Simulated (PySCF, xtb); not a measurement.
Ga(H)(OH)2(OH2) (GaH5O3), SMILES O.[OH][GaH][OH] (of its parts, which are bonded in the computed structure), neutral, multiplicity 1.

GFN2-xTB (xtb) at its own geometry gives an orbital gap of 6.96 eV and a dipole moment of 1.60 D.

Geometry: ωB97X-D3(BJ)/def2-SVP. One conformer was computed; it need not be the lowest.

Task: What does PySCF with PBE/def2-TZVP give? (The exact figures need the calculation; the answer reports its results.)

Result: gap 5.88 eV (levels -6.50 and -0.62 eV), dipole 0.86 D.
